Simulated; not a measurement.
At3+, 82 electrons, occupied as [Xe] 4f13.5 5d10 6s2 6p2.5 (fractional occupations, a model configuration).

Method: scalar-relativistic Kohn-Sham, PBE, spin-polarised, spherical densities, point nucleus; open shells are filled with parallel spins first (spin-orbit coupling, left out, can overturn this in heavy ions); computed with a radial shooting solver on a logarithmic mesh with Libxc functionals.

Energy parts (eV):
| part | energy |
|---|---|
| total | -622113.82 |
| kinetic | 711282.95 |
| electron-nucleus | -1556158.13 |
| Hartree | 233905.80 |
| exchange-correlation | -11144.45 |

Orbitals (lengths in bohr, moments of r in powers of bohr; r(max) is where P^2 peaks):
orbital  occ.  eigenvalue (eV)    r(max)
1s up       1        -95987.31  0.009291
1s down     1        -95987.25  0.009291
2s up       1        -17436.68   0.05430
2s down     1        -17436.63   0.05430
2p up       3        -14830.55   0.04556
2p down     3        -14830.49   0.04556
3s up       1        -4288.287    0.1532
3s down     1        -4287.781    0.1532
3p up       3        -3549.212    0.1542
3p down     3        -3548.684    0.1542
3d up       5        -2831.319    0.1257
3d down     5        -2830.906    0.1257
4s up       1        -1042.200    0.3431
4s down     1        -1041.395    0.3431
4p up       3        -799.7923    0.3633
4p down     3        -799.0215    0.3633
4d up       5        -530.5399    0.3679
4d down     5        -529.7793    0.3679
4f up       7        -236.3706    0.3264
4f down   6.5        -235.5630    0.3265
5s up       1        -222.8219    0.7325
5s down     1        -222.4113    0.7329
5p up       3        -152.1727    0.8144
5p down     3        -151.8262    0.8150
5d up       5         -73.5460    0.9527
5d down     5         -73.0306    0.9524
6s up       1         -49.6578     1.662
6s down     1         -47.6911     1.645
6p up     2.5         -34.2873     1.993
6p down     0         -32.0799     1.982

The highest occupied level is 6p up at -34.287 eV. Spin moment in Bohr magnetons: 3.

The calculation behind this took 0.44 s on one thread (processor not recorded).
